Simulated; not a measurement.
Species: neutral actinium. Configuration: [Rn] 5f0.5 7s2 7p0.5 (fractional occupations, a model configuration). All-electron calculation, scalar-relativistic Kohn-Sham, PBE, spin-polarised, spherical densities, point nucleus; open shells are filled with parallel spins first (spin-orbit coupling, left out, can overturn this in heavy ions). Program: a radial shooting solver on a logarithmic mesh with Libxc functionals.

Unscreened Slater integrals over Kohn-Sham orbitals (hartree). They are taken over the spin-up orbitals.

F0(5f,5f): 0.41537
F2(5f,5f): 0.18516
F4(5f,5f): 0.11545
F6(5f,5f): 0.083004
F0(5f,7p): 0.18383
F2(5f,7p): 0.043665
G2(5f,7p): 0.020116
G4(5f,7p): 0.015403
F0(5f,7s): 0.24675
G3(5f,7s): 0.035146
F0(5f,6p): 0.42936
F2(5f,6p): 0.20100
G2(5f,6p): 0.16206
G4(5f,6p): 0.11307
F0(7p,7p): 0.14768
F2(7p,7p): 0.080181
F0(7p,7s): 0.16872
G1(7p,7s): 0.092012
F0(7p,6p): 0.18792
F2(7p,6p): 0.039467
G0(7p,6p): 0.0065044
G2(7p,6p): 0.0088930
F0(7s,7s): 0.20820
F0(7s,6p): 0.25606
G1(7s,6p): 0.024287
F0(6p,6p): 0.45409
F2(6p,6p): 0.24801

Derived for the open shells (J is the average intra-shell exchange parameter used in DFT+U). 5f: F4/F2 = 0.624, F6/F2 = 0.448, J = (286 F2 + 195 F4 + 250 F6)/6435 = 0.01495 hartree. 7p: J = F2/5 = 0.01604 hartree.

The run behind this took 0.37 s on one thread (processor not recorded).
